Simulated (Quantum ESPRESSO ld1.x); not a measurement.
Ra+, configuration [Rn] 7p1 (not the ground configuration). All-electron calculation, scalar-relativistic Kohn-Sham, LDA (Slater exchange, Perdew-Zunger correlation), spin-polarised, spherical densities, point nucleus; open shells are filled with parallel spins first. Program: ld1.x of Quantum ESPRESSO 7.5.

Normalised radial functions P(r) = r R(r), r in bohr:

```
   r/bohr * 5d up, o 6s up, + 6p up (the largest magnitude, 1.15, reaches the edge; | marks zero, & curves that meet)
  0.00294                             & o
 0.003478                             & o
 0.004081                             &  o
 0.004828                             &  o
 0.005666                             *+ o
 0.006702                             *+ o
 0.007865                             *+ o
 0.009304                             *+o
  0.01092                             *+o
  0.01292                             *o+
  0.01516                             o*+
  0.01793                             o* +
  0.02121                            o|* +
  0.02489                           o | *+
  0.02944                          o  | *+
  0.03455                         o   |  &
  0.04087                         o   |  + *
  0.04796                         o   | +   *
  0.05674                           o |+     *
  0.06658                            +o        *
  0.07876                           + | o       *
  0.09243                         +   |   o     *
   0.1093                        +    |     o  *
   0.1283                         +   |    o *
   0.1518                          +  |  &
   0.1781                           *o+
   0.2107                     *  o    |  +
   0.2473                *    o       |     +
   0.2925              *      o       |      +
   0.3432                *        o   |    +
    0.406                      *      |+o
   0.4765                         +   | *     o
   0.5636                     +       |           &
   0.6668                   +         |          o         *
   0.7824                     +       |    o                    *
   0.9256                         o + |                          *
    1.086                o            |    +                  *
    1.285         o                   |           +      *
    1.508       o                     |            *   +
    1.784         o                   |       *          +
    2.093             o               |   *             +
    2.476                   o         | *            +
    2.906                       o     |*         +
    3.437                          o  *      +
    4.034                            o*   +
    4.772                             & +
    5.599                             &+
    6.624                             &
    7.773                             &
    9.195                             &
    10.79                             &
    12.76                             &
    14.98                             &
    17.72                             &
```

5d up: eigenvalue -76.341 eV, 2 radial nodes at r = 0.166, 0.461 bohr, <r> = 0.996 bohr, 90 % of the charge inside 1.46 bohr. 6s up: eigenvalue -42.217 eV, 5 radial nodes at r = 0.0166, 0.0678, 0.174, 0.387, 0.857 bohr, <r> = 1.67 bohr, 90 % of the charge inside 2.38 bohr. 6p up: eigenvalue -23.605 eV, 4 radial nodes at r = 0.0631, 0.180, 0.419, 0.978 bohr, <r> = 2.07 bohr, 90 % of the charge inside 3.00 bohr.

Run time: the run behind this took 0.96 s (wall time) on one thread of Intel Xeon at 2.6 GHz. The host was shared with other jobs.
